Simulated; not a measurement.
A geometry optimisation was started from the structure below. Be2Cl4, start arrangement: trans-bent.

```xyz
6

Be     0.0000     0.0000    -0.9600
Be     0.0000     0.0000     0.9600
Cl    -1.0890     1.5048    -1.6530
Cl    -1.0890    -1.5048    -1.6530
Cl     1.0890     1.5048     1.6530
Cl     1.0890    -1.5048     1.6530
```
Charge 0, spin multiplicity 1.

### Question
Describe the outcome of relaxing it with PBE0-D3(BJ)/def2-TZVP, restricted as run.

### Answer
After 11 energy evaluations the energy has fallen by 108.1 kcal/mol and it ends as separated BeCl2 + BeCl2 (closest contact Cl3···Cl5 4.2 Å), SMILES [Cl][Be][Cl].[Cl][Be][Cl]. Against the start: No longer counted as bonds: Be1–Be2 (1.92 → 4.21 Å). The end point (D2h): probably a shallow saddle point (31i cm⁻¹, 12i cm⁻¹), reached with the symmetry of the start kept throughout.

Final geometry:
```xyz
6

Be    -0.8900     0.0000    -1.9086
Be     0.8900     0.0000     1.9086
Cl    -0.8769     1.7990    -1.8808
Cl    -0.8769    -1.7990    -1.8808
Cl     0.8769     1.7990     1.8808
Cl     0.8769    -1.7990     1.8808
```

Another start of this set ends 27.7 kcal/mol lower at this level (planar, 6 bonds (2 Be with 3 neighbours, 2 Cl with 1 neighbour, 2 Cl with 2 neighbours); D2h). Distances between the pieces and their soft modes are only loosely converged. Bonds are judged by distance (1.2 times the sum of covalent radii, 1.32 for bridging hydrogen, 1.5 where pieces are held stiffly; atoms across a flat four-ring of two O, N, S or halogen bridges, and doubly bridged s-block atoms, are not joined).
